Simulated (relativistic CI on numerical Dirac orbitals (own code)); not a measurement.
Inner-shell lines of Bh LXXVII

Calculated at this level of theory: Dirac-Coulomb-Breit CI, separate exchange-only KLI orbitals for each configuration, model QED (radiative potential, 1s self-energy scaled to tabulated hydrogen-like ionisation energies), valence Slater integrals scaled by 0.85 (own radial code, finite nucleus).

CI space (outside the closed core [Ne] 3s2 3d10): 3p⁶4s²4p, 3p⁵4s²4p4d, 3p⁵4s²4p5s, 3p⁵4s²4p5d, 3p⁶4s4p², 3p⁵4s4p²5s. Levels of other configurations are missing.

The table holds the strongest lines. The upper levels have an inner-shell vacancy. Auger decay, open to those above the ionisation limit, is not computed, and radiative decays to configurations outside the model are missing too. Absolute energies can be off by a few tenths of a per cent, and at this charge the scaling can make term splittings too narrow, so close lines can change order. LS names give the leading component, which can be well under half, for lower levels too. Brackets number the levels in order of energy.

| λ (Å) | Upper | Lower | A (s⁻¹) | gA (s⁻¹) |
| --- | --- | --- | --- | --- |
| 2.13753 | 3p⁵4s²4p4d ⁴D3/2 [13] | 3p⁶4s²4p ²P°1/2 [1] | 5.88e+13 | 2.35e+14 |
| 2.08452 | 3p⁵4s²4p4d ²D5/2 [40] | 3p⁶4s²4p ²P°3/2 [3] | 2.71e+14 | 1.63e+15 |
| 2.08212 | 3p⁵4s²4p4d ²P1/2 [21] | 3p⁶4s²4p ²P°1/2 [1] | 6.86e+14 | 1.37e+15 |
| 2.0821 | 3p⁵4s²4p4d ²P3/2 [42] | 3p⁶4s²4p ²P°3/2 [3] | 2.22e+14 | 8.89e+14 |
| 2.08132 | 3p⁵4s²4p4d ²D3/2 [22] | 3p⁶4s²4p ²P°1/2 [1] | 6.60e+14 | 2.64e+15 |
| 2.08092 | 3p⁵4s²4p4d ²D5/2 [44] | 3p⁶4s²4p ²P°3/2 [3] | 3.76e+14 | 2.25e+15 |
| 2.08078 | 3p⁵4s²4p4d ²P1/2 [45] | 3p⁶4s²4p ²P°3/2 [3] | 4.23e+14 | 8.46e+14 |
| 2.07702 | 3p⁵4s²4p4d ²P3/2 [47] | 3p⁶4s²4p ²P°3/2 [3] | 4.46e+14 | 1.78e+15 |
| 2.07537 | 3p⁵4s²4p4d ²S1/2 [49] | 3p⁶4s²4p ²P°3/2 [3] | 2.67e+14 | 5.33e+14 |
| 2.07389 | 3p⁵4s²4p4d ²D5/2 [50] | 3p⁶4s²4p ²P°3/2 [3] | 4.54e+13 | 2.73e+14 |
| 1.67143 | 3p⁵4s²4p5s ²D3/2 [56] | 3p⁶4s²4p ²P°1/2 [1] | 6.63e+13 | 2.65e+14 |
| 1.67038 | 3p⁵4s4p²5s ⁴D°5/2 [93] | 3p⁶4s4p² ⁴P3/2 [4] | 5.88e+13 | 3.53e+14 |
| 1.67035 | 3p⁵4s4p²5s ⁴D°7/2 [99] | 3p⁶4s4p² ²D5/2 [5] | 5.65e+13 | 4.52e+14 |
| 1.66991 | 3p⁵4s²4p5s ²D5/2 [87] | 3p⁶4s²4p ²P°3/2 [3] | 6.29e+13 | 3.77e+14 |
| 1.66839 | 3p⁵4s4p²5s ²D°5/2 [103] | 3p⁶4s4p² ²D5/2 [5] | 3.87e+13 | 2.32e+14 |
| 1.56893 | 3p⁵4s²4p4d ²D3/2 [62] | 3p⁶4s²4p ²P°1/2 [1] | 2.18e+14 | 8.70e+14 |
| 1.5675 | 3p⁵4s²4p4d ⁴D3/2 [118] | 3p⁶4s²4p ²P°3/2 [3] | 9.22e+13 | 3.69e+14 |
| 1.56611 | 3p⁵4s²4p4d ⁴D3/2 [121] | 3p⁶4s²4p ²P°3/2 [3] | 1.39e+14 | 5.58e+14 |
| 1.56586 | 3p⁵4s²4p4d ²D5/2 [122] | 3p⁶4s²4p ²P°3/2 [3] | 2.23e+14 | 1.34e+15 |
| 1.5658 | 3p⁵4s²4p4d ²P1/2 [63] | 3p⁶4s²4p ²P°1/2 [1] | 2.32e+14 | 4.64e+14 |
| 1.56576 | 3p⁵4s²4p4d ⁴P1/2 [123] | 3p⁶4s²4p ²P°3/2 [3] | 2.29e+14 | 4.58e+14 |
| 1.53729 | 3p⁵4s²4p5d ²D3/2 [77] | 3p⁶4s²4p ²P°1/2 [1] | 2.09e+14 | 8.36e+14 |
| 1.53716 | 3p⁵4s²4p5d ²P1/2 [79] | 3p⁶4s²4p ²P°1/2 [1] | 3.76e+14 | 7.51e+14 |
| 1.5371 | 3p⁵4s²4p5d ²D3/2 [80] | 3p⁶4s²4p ²P°1/2 [1] | 1.64e+14 | 6.57e+14 |
| 1.53583 | 3p⁵4s²4p5d ²D5/2 [150] | 3p⁶4s²4p ²P°3/2 [3] | 2.82e+14 | 1.69e+15 |
| 1.53579 | 3p⁵4s²4p5d ²P3/2 [151] | 3p⁶4s²4p ²P°3/2 [3] | 3.53e+14 | 1.41e+15 |
| 1.53545 | 3p⁵4s²4p5d ²S1/2 [152] | 3p⁶4s²4p ²P°3/2 [3] | 3.79e+14 | 7.57e+14 |
| 1.5341 | 3p⁵4s²4p5d ²D5/2 [156] | 3p⁶4s²4p ²P°3/2 [3] | 4.45e+13 | 2.67e+14 |
| 1.52951 | 3p⁵4s²4p5d ²D5/2 [158] | 3p⁶4s²4p ²P°3/2 [3] | 4.69e+13 | 2.81e+14 |
| 1.2288 | 3p⁵4s²4p5d ²D3/2 [185] | 3p⁶4s²4p ²P°1/2 [1] | 1.01e+14 | 4.06e+14 |
| 1.2286 | 3p⁵4s²4p5d ²P1/2 [186] | 3p⁶4s²4p ²P°1/2 [1] | 1.57e+14 | 3.14e+14 |
| 1.22777 | 3p⁵4s²4p5d ⁴D3/2 [211] | 3p⁶4s²4p ²P°3/2 [3] | 7.11e+13 | 2.84e+14 |
| 1.22726 | 3p⁵4s²4p5d ⁴D3/2 [215] | 3p⁶4s²4p ²P°3/2 [3] | 8.53e+13 | 3.41e+14 |
| 1.22725 | 3p⁵4s²4p5d ²D5/2 [216] | 3p⁶4s²4p ²P°3/2 [3] | 1.53e+14 | 9.17e+14 |
| 1.2269 | 3p⁵4s²4p5d ⁴D1/2 [217] | 3p⁶4s²4p ²P°3/2 [3] | 1.19e+14 | 2.38e+14 |

Run time: the calculation behind this took 0.51 s of wall time on one thread (processor not recorded).
